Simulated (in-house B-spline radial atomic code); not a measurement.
Whole-atom quantities along the 73-electron series, configuration [Xe] 4f14 5d5. Breit and QED terms are first order and not part of the total energy; the density at the nucleus is averaged over the nuclear charge. Computed with an all-electron radial atomic-structure program (B-spline basis): Dirac-Hartree-Fock, average of the configuration, finite nuclei.

| ion | Z | E/Z² (Eh) | Σ<r²> (bohr²) | n(0)/Z³ (bohr⁻³) | Lamb diamagnetic shielding (ppm) | repulsion over attraction | Breit energy (eV) | self-energy (eV) | vacuum polarisation (eV) | Dirac less non-relativistic energy (Eh) |
| --- | --- | --- | --- | --- | --- | --- | --- | --- | --- | --- |
| Fm27+ | 100 | -3.4578 | 9.2378 | 10.456 | 15857.8 | 0.11404 | 1350.57 | 1339.41 | -360.94 | -3580.98 |
| Md28+ | 101 | -3.478 | 8.8975 | 11.038 | 16152.6 | 0.11265 | 1401.81 | 1402.96 | -384.78 | -3762.29 |
| No29+ | 102 | -3.4984 | 8.5758 | 11.66 | 16453.8 | 0.11127 | 1454.71 | 1469.55 | -410.28 | -3951.8 |
| Lr30+ | 103 | -3.5189 | 8.2712 | 12.262 | 16761.1 | 0.10989 | 1509.26 | 1539.35 | -437.28 | -4149.37 |
| Rf31+ | 104 | -3.5396 | 7.9826 | 12.968 | 17076.3 | 0.10851 | 1565.65 | 1612.69 | -466.45 | -4356.38 |
| Db32+ | 105 | -3.5605 | 7.7087 | 13.725 | 17399.2 | 0.10712 | 1623.88 | 1689.84 | -497.71 | -4572.77 |
| Sg33+ | 106 | -3.5817 | 7.4486 | 14.536 | 17730.1 | 0.10574 | 1684.03 | 1771.11 | -531.21 | -4798.97 |
| Bh34+ | 107 | -3.6031 | 7.2011 | 15.405 | 18069.4 | 0.10436 | 1746.18 | 1856.84 | -567.14 | -5035.46 |
| Hs35+ | 108 | -3.6247 | 6.9656 | 16.368 | 18418.3 | 0.10298 | 1810.44 | 1946.22 | -605.86 | -5282.99 |
| Mt36+ | 109 | -3.6465 | 6.7412 | 17.257 | 18774.5 | 0.1016 | 1876.7 | 2039.62 | -646.62 | -5540.49 |
| Ds37+ | 110 | -3.6687 | 6.5271 | 18.256 | 19141.4 | 0.10022 | 1945.26 | 2139.6 | -690.63 | -5810.12 |

(1) With what power of Z does the column «Σ<r²> (bohr²)» change over this range?

Answers

(1) A fit of the logarithm of its size against log Z from Z = 100 to 110 has slope -3.64. Unscreened non-relativistic hydrogenic orbitals would give -2.

Timing: 22 timed runs behind this took 0.07 to 1.8 s of wall time each (median 0.45 s), on one thread (processor not recorded).
